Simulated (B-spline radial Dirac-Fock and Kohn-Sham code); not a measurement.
Db¹³⁺: K-LL lines in intermediate coupling

System: the Db¹³⁺ ion, 1s2 2s2 2p6 3s2 3p6 3d10 4s2 4p6 4d10 4f14 5s2 5p6 5d10 5f6 6s2 6p6 (tabulated as the ground configuration, which this calculation does not bear out).

Method: relaxed Dirac-Fock hole states (ΔSCF) with Breit and QED corrections and a finite nucleus. Computed with a radial atomic solver. The two-hole levels come from diagonalising the Coulomb interaction among the jj configurations; intensities are independent-particle Coulomb rates. Kinetic energies are from the vacuum level. No correlation. Open outer shells are spectators and are not coupled to the holes. The rates lack the Breit term, which in heavy atoms raises K-L1L1 and K-L1L2. Labels follow the leading weight; the literature often keeps the label of the LS limit.

| kinetic energy (eV) | J | leading jj holes (weight) | leading LS term (weight) | intensity (%) |
| --- | --- | --- | --- | --- |
| 96228.5 | 0 | L1L1 (1.00) | ¹S0 (1.00) | 19.4 |
| 97244.6 | 1 | L1L2 (1.00) | ³P1 (0.66) | 29.7 |
| 97308.7 | 0 | L1L2 (1.00) | ³P0 (1.00) | 6.3 |
| 98122.4 | 0 | L2L2 (1.00) | ³P0 (0.66) | 2.1 |
| 104724.1 | 1 | L1L3 (1.00) | ¹P1 (0.66) | 8.6 |
| 104856.4 | 2 | L1L3 (1.00) | ³P2 (1.00) | 3.1 |
| 105735.3 | 2 | L2L3 (1.00) | ¹D2 (0.67) | 24.3 |
| 105771.2 | 1 | L2L3 (1.00) | ³P1 (1.00) | 0.3 |
| 113204.1 | 0 | L3L3 (1.00) | ¹S0 (0.66) | 0.4 |
| 113281.2 | 2 | L3L3 (1.00) | ³P2 (0.67) | 5.7 |

The strongest line, by its leading LS label ³P1, lies at 97244.6 eV. The mean weight of the leading component is 1.00 in jj and 0.80 in LS coupling, so jj labels describe these levels better.
